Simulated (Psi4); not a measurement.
The Psi4 input:
```
memory 2 GB

molecule mol {
0 2
  C     0.050778    0.585589    0.011343
  O     0.065822   -0.594113   -0.013409
  H    -0.831242    1.239366    0.039217
}

set basis cc-pvdz
set reference uks
set scf_type pk
set puream true
set d_convergence 1e-8
set dft_radial_points 99
set dft_spherical_points 590

energy('r2scan')
print_variables()
```

Problem. What does this run give for the dipole moment, nuclear repulsion energy, total energy, <S^2>, number of basis functions?

Solution. 
The dipole moment is 1.57 D. The nuclear repulsion energy is 26.4891 Eh and the total energy comes out as -113.7996 Eh. The <S^2> is 0.753 and the number of basis functions is 33.

These values belong to the state on which the SCF converged, which isn't shown to be the lowest.
